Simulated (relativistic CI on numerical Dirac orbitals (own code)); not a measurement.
**What each ingredient does to the levels of Rn84+**

Base calculation: Dirac-Coulomb-Breit CI, orbitals from a KLI potential per configuration, model QED (radiative potential, 1s self-energy scaled to tabulated hydrogen-like ionisation energies), unscaled Slater integrals.

Configurations in the expansion: 1s2, 1s.2s, 1s.2p, 1s.3s, 1s.3p, 1s.3d, 1s.4s, 1s.4p, 1s.4d, 1s.4f, 1s.5s, 1s.5p, 1s.5d, 1s.5f, 1s.5g, 1s.6s, 1s.6p, 1s.6d, 2s2. Levels of other configurations are missing.

Variants: (1) Breit term removed. Shifts of the energy above 1s2 1S_0, in eV, for the lowest level and the first level of each name with at least 55 % of one term (blank where a level changes its place among those of its configuration and J or its character, or is not in the variant):

```
      Level     Base    Δ(1)
   1s2 1S_0      0.0     0.0
 1s.2s 3S_1  82309.5  +261.9
1s.2p 3P°_1  82447.9  +259.3
 1s.2s 1S_0  82524.8  +205.3
1s.2p 3P°_0  82528.7  +151.5
1s.2p 3P°_2  85608.6  +255.9
1s.2p 1P°_1  85668.2  +242.9
 1s.3s 3S_1  98559.4  +261.6
1s.3p 3P°_1  98595.2  +260.9
1s.3p 3P°_0  98616.0  +233.1
 1s.3s 1S_0  98616.5  +245.6
1s.3p 3P°_2  99537.5  +260.1
 1s.3d 3D_2  99546.7  +263.9
 1s.3d 3D_1  99553.4  +256.8
```

At this charge energies of transitions that change n are usually good to better than 1 %, and those within a shell (Δn = 0) to a few per cent.

Ionisation energy from the two ground configurations alone: base 110840 eV; Breit term removed 111102 eV. The NIST ASD value (theoretical) is 110846 eV.

LS names give the leading component of a level, which can be under half, so a name can repeat, a term be missing and a line seem to break the LS rules.

Time and hardware: of two timed runs behind this, the shorter took 0.33 s of wall time and the longer 2.4 s, on one thread (processor not recorded).
